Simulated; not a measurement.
NiBr2(IH)2 (C₆H₈Br₂N₄Ni). The state is a triplet with charge 0. Geometry PBE-D4/def2-SVP; atoms count from 1.

```xyz
21

Br   -1.563   -1.095    2.550
Br    0.643   -2.837   -1.297
C     1.221   -0.520    0.936
C     3.328    0.332    0.906
C     2.690    0.834    2.019
C    -1.436   -0.401   -0.642
C    -2.995    1.089   -1.359
C    -2.360    0.583   -2.471
N     2.406   -0.484    0.274
N     1.414    0.298    2.003
N    -2.410    0.469   -0.269
N    -1.418   -0.314   -1.998
Ni   -0.355   -1.517    0.483
H     2.530   -1.074   -0.561
H     4.345    0.491    0.536
H     3.048    1.512    2.800
H     0.661    0.400    2.697
H    -2.653    0.548    0.728
H    -3.804    1.821   -1.272
H    -2.510    0.792   -3.534
H    -0.783   -0.926   -2.529
```

Single mean-field runs in def2-TZVP are fitted with def2-universal-jkfit.

**Question.** Estimate the Mulliken populations from the PBE0/def2-TZVP orbitals of the program.

**Answer.** 
| atom | charge (e) | spin (α − β) | d electrons |
| --- | --- | --- | --- |
| Br1 | -0.57 | 0.08 | – |
| Br2 | -0.57 | 0.08 | – |
| C3 | 0.10 | 0.12 | – |
| C4 | -0.09 | 0.00 | – |
| C5 | -0.09 | 0.00 | – |
| C6 | 0.10 | 0.12 | – |
| C7 | -0.09 | 0.00 | – |
| C8 | -0.09 | 0.00 | – |
| N9 | -0.17 | 0.00 | – |
| N10 | -0.17 | 0.00 | – |
| N11 | -0.17 | 0.00 | – |
| N12 | -0.17 | 0.00 | – |
| Ni13 | 0.28 | 1.58 | 8.44 |
| H14 | 0.26 | 0.00 | – |
| H15 | 0.16 | 0.00 | – |
| H16 | 0.16 | 0.00 | – |
| H17 | 0.26 | 0.00 | – |
| H18 | 0.26 | 0.00 | – |
| H19 | 0.16 | 0.00 | – |
| H20 | 0.16 | 0.00 | – |
| H21 | 0.26 | 0.00 | – |
Mulliken values depend strongly on the basis.

**Question.** Where does the spin sit?

**Answer.** Summed by element: Br 0.17, C 0.26, N -0.02, Ni 1.58, H 0.01, of 2 unpaired in all. Largest on single atoms: Ni13 1.58, C6 0.12, C3 0.12.

**Question.** And the Mayer bond orders between heavy atoms (over 0.3)?

**Answer.** Br1–Ni13 0.71 (2.43 Å); Br2–Ni13 0.71 (2.43 Å); C3–Ni13 0.75 (1.92 Å); C6–Ni13 0.75 (1.92 Å); C3–N9 1.33 (1.36 Å); C3–N10 1.33 (1.36 Å); C4–C5 1.68 (1.38 Å); C4–N9 1.16 (1.38 Å); C5–N10 1.16 (1.38 Å); C6–N11 1.33 (1.36 Å); C6–N12 1.33 (1.36 Å); C7–C8 1.68 (1.38 Å); C7–N11 1.16 (1.38 Å); C8–N12 1.16 (1.38 Å).
